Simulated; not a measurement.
Results of a calculation; reference values are marked as such.
The berkelium ion Bk4+, 93 electrons, occupied as [Rn] 5f7. Level of theory: scalar-relativistic Kohn-Sham, HCTH/407, spin-polarised, spherical densities, finite nucleus; open shells are filled with parallel spins first (spin-orbit coupling, left out, can overturn this in heavy ions); Fermi nuclear charge, rms radius 5.82 fm (estimated from 0.836 A^(1/3) + 0.57 fm) (a radial shooting solver on a logarithmic mesh with Libxc functionals).

Unscreened Slater integrals over Kohn-Sham orbitals (hartree). They are taken over the spin-up orbitals. Empty in this configuration: 6d.

F0(5f,5f): 0.82951
F2(5f,5f): 0.41798
F4(5f,5f): 0.27463
F6(5f,5f): 0.20221
F0(5f,6p): 0.65541
F2(5f,6p): 0.29098
G2(5f,6p): 0.18158
G4(5f,6p): 0.13696
F0(5f,6s): 0.74639
G3(5f,6s): 0.23052
F0(5f,5d): 0.95018
F2(5f,5d): 0.46132
F4(5f,5d): 0.30030
G1(5f,5d): 0.55498
G3(5f,5d): 0.34442
G5(5f,5d): 0.24639
F0(5f,6d): 0.51204
F2(5f,6d): 0.17728
F4(5f,6d): 0.095442
G1(5f,6d): 0.088201
G3(5f,6d): 0.071564
G5(5f,6d): 0.055619
F0(6p,6p): 0.57850
F2(6p,6p): 0.31850
F0(6p,6s): 0.62743
G1(6p,6s): 0.39173
F0(6p,5d): 0.70170
F2(6p,5d): 0.23911
G1(6p,5d): 0.068982
G3(6p,5d): 0.066841
F0(6p,6d): 0.47799
F2(6p,6d): 0.23801
G1(6p,6d): 0.26473
G3(6p,6d): 0.16803
F0(6s,6s): 0.69889
F0(6s,5d): 0.81953
G2(6s,5d): 0.14192
F0(6s,6d): 0.50003
G2(6s,6d): 0.13566
F0(5d,5d): 1.1446
F2(5d,5d): 0.60651
F4(5d,5d): 0.41411
F0(5d,6d): 0.53343
F2(5d,6d): 0.12974
F4(5d,6d): 0.057474
G0(5d,6d): 0.023692
G2(5d,6d): 0.031091
G4(5d,6d): 0.026863
F0(6d,6d): 0.42206
F2(6d,6d): 0.22916
F4(6d,6d): 0.15521

Derived for the open shells (J is the average intra-shell exchange parameter used in DFT+U). 5f: F4/F2 = 0.657, F6/F2 = 0.484, J = (286 F2 + 195 F4 + 250 F6)/6435 = 0.03475 hartree.

Cost: the run behind this needed 0.37 s (wall time) on one thread (processor not recorded).
